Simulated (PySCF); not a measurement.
Molecule: `BC[Si@H](P)Cl`, CH7BClPSi.

Geometry (Å), atoms numbered from 1 in this order:
```xyz
12

B    -1.254   -0.708   -0.671
C    -0.686   -2.141   -0.615
Si    1.016   -2.084    0.193
P     2.411   -0.821   -1.047
Cl    1.791   -4.011    0.196
H    -1.888   -0.255    0.254
H    -1.012    0.013   -1.613
H    -0.494   -2.589   -1.604
H    -1.262   -2.833    0.022
H     0.913   -1.660    1.617
H     3.452   -0.866   -0.070
H     1.856    0.397   -0.537
```

Spin–spin couplings on one PBE0-D3(BJ)/def2-SVP geometry, PySCF 2.14, gas phase, non-relativistic, equivalent pairs averaged (spin–dipole term only in couplings to heteroatoms); isotopes 29Si, 1H, 31P, 13C, 11B; basis pcJ-1.

Question: How do the couplings (Hz) change with the functional? Times are CPU seconds on shared hosts with different chips, so compare them loosely.

Answer: 
```
functional  functions  1J(Si3,H10)  1J(P4,H11)  1J(C2,H8)  1J(C2,H9)  1J(B1,H6)  1J(Si3,P4)  1J(B1,C2)  core-s
        HF        217       -287.8       249.1      154.4      153.6      148.9       -82.7       68.2      42
       LDA        217       -221.6       123.9      105.5      105.3      104.6        87.1       33.3      21
       PBE        217       -235.5       125.7      123.8      123.4      127.0        81.9       43.2      30
       KT2        217       -267.9       167.9      130.7      130.4      131.6        53.3       33.8      32
      PBE0        217       -242.4       147.8      126.4      125.9      128.7        51.5       46.5      45
     B97-2        217       -249.5       184.2      120.3      119.7      131.7        16.9       49.7      45
 BHandHLYP        217       -269.0       194.4      142.2      141.6      142.9        15.8       55.6      52
 CAM-B3LYP        217       -254.3       153.0      131.3      130.8      133.3        48.7       48.1      65
```

Hardware for the timed runs behind this: one thread of Arm Neoverse V1 or Arm Neoverse V2. The machines were shared with other jobs.
